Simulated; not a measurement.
Results of a calculation; reference values are marked as such.
Ionisation of Hs+, [Rn] 5f14 6d5 7s2, to Hs2+, [Rn] 5f14 6d5 7s1, under several functionals. Dirac Kohn-Sham, spin-unpolarised, spherical densities, finite nucleus; open shells fill j = l - 1/2 first; a radial shooting solver on a logarithmic mesh with Libxc functionals.

[
 {"functional": "B86b exchange with PBE correlation", "E(Hs+) (hartree)": "-42863.4527", "Exc (hartree)": "-654.9182", "IE (eV)": "19.445", "-e(HOMO) (eV)": "12.901", "<r> HOMO (bohr)": "2.041", "IE error (eV)": "+1.245"},
 {"functional": "AM05", "E(Hs+) (hartree)": "-42841.7916", "Exc (hartree)": "-633.0748", "IE (eV)": "19.423", "-e(HOMO) (eV)": "12.904", "<r> HOMO (bohr)": "2.035", "IE error (eV)": "+1.223"},
 {"functional": "HCTH/407", "E(Hs+) (hartree)": "-42880.2179", "Exc (hartree)": "-672.1864", "IE (eV)": "19.488", "-e(HOMO) (eV)": "13.112", "<r> HOMO (bohr)": "2.024", "IE error (eV)": "+1.288"},
 {"functional": "PBEsol", "E(Hs+) (hartree)": "-42851.3069", "Exc (hartree)": "-642.6640", "IE (eV)": "19.478", "-e(HOMO) (eV)": "12.940", "<r> HOMO (bohr)": "2.038", "IE error (eV)": "+1.278"},
 {"functional": "revPBE", "E(Hs+) (hartree)": "-42861.8524", "Exc (hartree)": "-653.3049", "IE (eV)": "19.328", "-e(HOMO) (eV)": "12.819", "<r> HOMO (bohr)": "2.039", "IE error (eV)": "+1.128"}
]

NIST Atomic Spectra Database: 18.2 eV (semi-empirical). Closest: revPBE. The Delta-SCF values span 0.16 eV, the total energies 38.43 hartree. The highest occupied level is 6d5/2. Spin polarisation and multiplet splitting are left out, so open shells lie too high by an amount that depends on their filling.

Beside tabulated values, note that spin-unpolarised runs miss the spin-polarisation part of the exchange energy of open shells.

Cost: 10 timed runs behind this needed 0.27 to 0.29 s of wall time each (median 0.28 s), on one thread (processor not recorded).
